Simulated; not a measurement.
Species: Xe. Configuration: [Xe]. All-electron calculation, Dirac Kohn-Sham, PBE, spin-unpolarised, spherical densities, finite nucleus; Fermi nuclear charge, rms radius 4.7859 fm. Program: a radial shooting solver on a logarithmic mesh with Libxc functionals.

Unscreened Slater integrals over Kohn-Sham orbitals (cm^-1). Large and small components are both included.

\begin{tabular}{lr}
integral & value \\ \hline
F0(5p3/2,5p3/2) & 84389 \\
F2(5p3/2,5p3/2) & 44589 \\
F0(5p3/2,5p1/2) & 86523 \\
G2(5p3/2,5p1/2) & 45531 \\
F0(5p3/2,5s1/2) & 93241 \\
G1(5p3/2,5s1/2) & 59618 \\
F0(5p3/2,4d5/2) & 107540 \\
F2(5p3/2,4d5/2) & 27656 \\
G1(5p3/2,4d5/2) & 8010.8 \\
G3(5p3/2,4d5/2) & 7498.5 \\
F0(5p1/2,5p1/2) & 88856 \\
F0(5p1/2,5s1/2) & 96268 \\
G1(5p1/2,5s1/2) & 63938 \\
F0(5p1/2,4d5/2) & 112550 \\
G3(5p1/2,4d5/2) & 8740.1 \\
F0(5s1/2,5s1/2) & 106160 \\
F0(5s1/2,4d5/2) & 130650 \\
G2(5s1/2,4d5/2) & 15275 \\
F0(4d5/2,4d5/2) & 224690 \\
F2(4d5/2,4d5/2) & 113880 \\
F4(4d5/2,4d5/2) & 75706 \\
\end{tabular}

The calculation behind this took 0.14 s of wall time on one thread (processor not recorded).
